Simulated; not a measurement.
## One reagent, a row of partners

Insertion of a multiple bond into an element–hydrogen or element–carbon bond (the π bond opens): CH₅B ([BH2][CH3]) meets different reagents, and the same bond of it breaks. Each row is one chosen step, not always the lowest open to these reactants.

Gas-phase electronic energies, without zero-point energy, by CCSD(T) at an estimated basis limit (MP2 extrapolated from triple and quadruple zeta, plus CCSD(T) − MP2 in triple zeta); the program, def2-TZVPP and QZVPP, frozen cores, on PBE0-D4/def2-TZVP structures. Extrapolation: Hartree–Fock as exp(−7.88 √X), correlation as X^−2.97. All energies, in eV, count from the separated reactants, without counterpoise correction; the start and end structures are the complexes reached by relaxing down from the saddle, and deeper ones may exist. Brackets give SMILES, or, where every atom is bracketed, only which atoms are joined. Steps whose reference was doubtful or whose search ended elsewhere are left out.

| reactants | products | broken | formed | start structure | saddle | end structure |
| --- | --- | --- | --- | --- | --- | --- |
| CH₅B ([BH2][CH3]) + CH₂O ([CH2][O]) | C₂H₇BO ([BH2][O][CH2][CH3]) | B–C | B–O, C–C | -0.527 | ? | -2.321 |
| CH₅B ([BH2][CH3]) + C₂H₂ (C#C) | C₃H₇B ([BH2][CH][CH][CH3]) | B–C | B–C, C–C | -0.057 | 0.652 | -1.818 |
| CH₅B ([BH2][CH3]) + CO₂ | C₂H₅BO₂ ([BH2][O][C]([CH3])[O]) | B–C | B–O, C–C | -0.088 | 1.169 | -0.893 |

(1) What is the height of the saddle for CH₅B ([BH2][CH3]) + CH₂O ([CH2][O])? (To be estimated.)

T1 diagnostic: at most 0.018.

For scale, one of the runs: CCSD(T)/def2-TZVPP, 225 basis functions, launched by `dft run in.yaml --threads 4 --pin off --events-out ev --progress --plain --max-ram 9574MiB`. Time: 100 s of wall clock on 4 CPU threads of an Intel Xeon; the host was shared. Peak host memory: 4 GiB.

Results:

(1) By the calculation: 0.471 eV relative to the separated reactants, the lowest of the series; above its start structure the barrier is 0.471 − (-0.527) ≈ 0.998 eV.
